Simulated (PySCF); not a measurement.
# H4NSi, SMILES `[NH+][SiH3]` (charge 1, multiplicity 3)

Calculation: B3LYP-D3(BJ)/def2-TZVP run with PySCF.

| Quantity | Result |
|---|---|
| highest occupied spin orbital | -15.87 eV |
| total energy | -346.2959 Ha |
| cost | very roughly 30 core-seconds |

Bond lengths (Å): N1–Si2 1.801, N1–H3 1.027, Si2–H4 1.477, Si2–H5 1.477, Si2–H6 1.477. Bond angles (°): Si2–N1–H3 180.0, N1–Si2–H4 100.9, N1–Si2–H5 100.9, N1–Si2–H6 100.9, H4–Si2–H5 116.5, H4–Si2–H6 116.5, H5–Si2–H6 116.5.
Charge +1, spin multiplicity 3.
